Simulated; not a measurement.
Er4+, 64 electrons, occupied as [Kr] 4d10 4f10 5s2 5p5.5 5d0.5 (fractional occupations, a model configuration). Calculated with a radial shooting solver on a logarithmic mesh with Libxc functionals: scalar-relativistic Kohn-Sham, BLYP, spin-polarised, spherical densities, finite nucleus; open shells are filled with parallel spins first (spin-orbit coupling, left out, can overturn this in heavy ions); Fermi nuclear charge, rms radius 5.2516 fm.

Normalised radial functions P(r) = r R(r), r in bohr:

r,4f down
0.002804,0.0000
0.00377,0.0000
0.005069,0.0000
0.006815,0.0000
0.009163,0.0000
0.01232,0.0001
0.01656,0.0003
0.02227,0.0009
0.02994,0.0025
0.04025,0.0069
0.05412,0.0182
0.07276,0.0450
0.09782,0.1034
0.1315,0.2172
0.1768,0.4087
0.2377,0.6750
0.3196,0.9586
0.4332,1.1541
0.5824,1.1533
0.783,0.9695
1.053,0.6917
1.415,0.4151
1.903,0.2018
2.558,0.0745
3.44,0.0187
4.625,0.0026
6.218,0.0002
8.359,0.0000

4f down: eigenvalue -55.327 eV, 0 radial nodes, <r> = 0.731 bohr, 90 % of the charge inside 1.23 bohr.

Run time: the run behind this needed 0.28 s (wall time) on one thread (processor not recorded).
